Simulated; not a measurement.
A set of 12 reactions (redistribution), with CCSD(T)/CBS values in kJ/mol:

```json
{"reaction": "`N[Si](O)(O)[TeH]` + `[CH3][Sn][SH]` → `O[Si](O)(S)[TeH]` + `[CH3][Sn][NH2]`", "ΔE": "70.6"}
{"reaction": "`CB[SiH2]S` + `B[CH](C)[GeH3]` → `BC(C)[SiH2]S` + `C[BH][GeH3]`", "ΔE": "-15.2"}
{"reaction": "`[F][Sn][Cl]` + `[BH2][Zn][CH2]C` → `C[CH2][Sn][Cl]` + `[BH2][Zn][F]`", "ΔE": "5.6"}
{"reaction": "`F[SiH2]S[SiH2]Cl` + `[SiH3]P` → `P[SiH2]Cl` + `F[SiH2]S[SiH3]`", "ΔE": "4.7"}
{"reaction": "`CN[SiH](N)S` + `F[CH2][GaH][F]` → `CN[SiH](N)F` + `[F][GaH][CH2]S`", "ΔE": "-159.0"}
{"reaction": "`NBO[SiH3]` + `C#C[SiH2]CO` → `OCBO[SiH3]` + `C#C[SiH2]N`", "ΔE": "58.8"}
{"reaction": "`C[N](C)[Ga]([N](C)C)[N](C)C` + `CC(C)[O][Sn][Cl]` → `CC(C)[O][Ga]([N](C)C)[N](C)C` + `C[N](C)[Sn][Cl]`", "ΔE": "-2.2"}
{"reaction": "`[CH3][AlH][CH2]CCl` + `[NH2][Ga]([Cl])[O][SiH3]` → `[SiH3][AlH][CH2]CCl` + `C[O][Ga]([NH2])[Cl]`", "ΔE": "199.5"}
{"reaction": "`CB/N=[CH]\\[GaH2]` + `O[SiH2]F` → `CBO` + `F[SiH2]/N=[CH]/[GaH2]`", "ΔE": "-20.3"}
{"reaction": "`C[Se]BCF` + `B[SiH](B)F` → `C[Se]BF` + `B[SiH](B)CF`", "ΔE": "18.1"}
{"reaction": "`F[SiH2]S[SiH2]Cl` + `C=C[SiH](N)CC` → `C=C[SiH](F)S[SiH2]Cl` + `CC[SiH2]N`", "ΔE": "-7.5"}
{"reaction": "`FBN[CH2][SnH3]` + `O[Si](Cl)(Cl)Cl` → `Cl[Si](Cl)(Cl)[SnH3]` + `OCNBF`", "ΔE": "122.4"}
```

Program: an electronic-structure code. Geometries: PBE0-D4/def2-TZVP. ΔE: electronic, gas phase. CCSD(T)/CBS adds triple-zeta CCSD(T) − MP2 to the extrapolated MP2 energy (def2 sets, frozen cores). This one scheme is used for every species. Double bonds are as drawn, so ΔE can hold a change between cis and trans. DFT in def2-TZVPP. B3LYP here is the variant with VWN-RPA as its local correlation; programs differ in this. def2 core potentials past Kr. For Ga, Ge, Se, Sn, Te outer-core shells are correlated without core-valence functions, which leaves a few kJ/mol of doubt a bond. Scalar relativity is left out up to krypton. One conformer a species, not always the lowest. Close contacts that the SMILES don't draw, and that count in the energies: S···Ga 2.77 Å in `[F][GaH][CH2]S`; H···Ga 2.00 Å in `CB/N=[CH]\[GaH2]`; Ga···N 2.25 Å in `F[SiH2]/N=[CH]/[GaH2]`.

Task: Give the mean, mean absolute and largest difference (level minus CCSD(T)/CBS, kJ/mol) for: r2SCAN-D4, B3LYP-D4, B2PLYP, PBE, r2SCAN, B3LYP, HF/def2-TZVPP, SCS-MP2/def2-TZVPP, CCSD/def2-TZVPP, CCSD(T)/def2-TZVPP, MP2/def2-QZVPP, SCS-MP2/def2-QZVPP, HF/CBS(def2), CCSD/CBS(def2). (Best estimate.)

Result: the program gave:
| level | mean | mean absolute | largest |
| --- | --- | --- | --- |
| r2SCAN-D4 | 0.1 | 4.3 | 7.7 |
| B3LYP-D4 | 0.3 | 4.4 | 13.8 |
| B2PLYP | 0.7 | 2.2 | 6.7 |
| PBE | -2.2 | 9.7 | -31.3 |
| r2SCAN | 0.2 | 4.1 | 8.5 |
| B3LYP | 0.8 | 4.8 | 13.5 |
| HF/def2-TZVPP | 2.1 | 6.2 | 17.2 |
| SCS-MP2/def2-TZVPP | 0.4 | 2.1 | 8.7 |
| CCSD/def2-TZVPP | -0.3 | 1.5 | -3.4 |
| CCSD(T)/def2-TZVPP | -0.8 | 1.7 | -5.2 |
| MP2/def2-QZVPP | 1.1 | 3.1 | 15.2 |
| SCS-MP2/def2-QZVPP | 0.9 | 2.3 | 11.8 |
| HF/CBS(def2) | 2.4 | 6.7 | 17.6 |
| CCSD/CBS(def2) | 0.4 | 1.4 | 2.8 |

The largest T1 diagnostic in the set is 0.017, for `C[N](C)[Sn][Cl]` (customary mark 0.02).

CCSD(T)/CBS is a level of theory with its own doubt, and the functionals carry their triple-zeta basis error, so these figures describe this set and don't rank the functionals.

Wall times of runs on species here (3 to 30 atoms): PBE0-D4/def2-TZVPP single point (47 runs), 1.2 to 19 s each on 2 to 11 threads, plus one NVIDIA H100 GPU for 5 of the runs; B3LYP-D4/def2-TZVPP single point (47 runs), 1.6 to 29 s each on 2 to 11 threads, plus one NVIDIA H100 GPU for 5 of the runs; CCSD(T)/def2-QZVPP single point (2 runs), 13 to 16 s each on one NVIDIA H100 GPU, with 2 threads; MP2/def2-QZVPP single point (43 runs), 3.7 s to 1.7 min each on 2 to 11 threads, plus one NVIDIA H100 GPU for 8 of the runs; CCSD(T)/def2-TZVPP single point (45 runs), 2.9 s to 12 min each on 2 to 11 threads, plus one NVIDIA H100 GPU for 10 of the runs; PBE0-D4/def2-TZVP vibrational analysis (30 runs), 23 s to 8.5 min each on 2 to 4 threads, plus one NVIDIA H100 GPU for one of the runs. They ran on various AMD EPYC, Arm Neoverse and Intel Xeon processors (where recorded). Some hosts and some GPUs were shared, and the program was a development build.
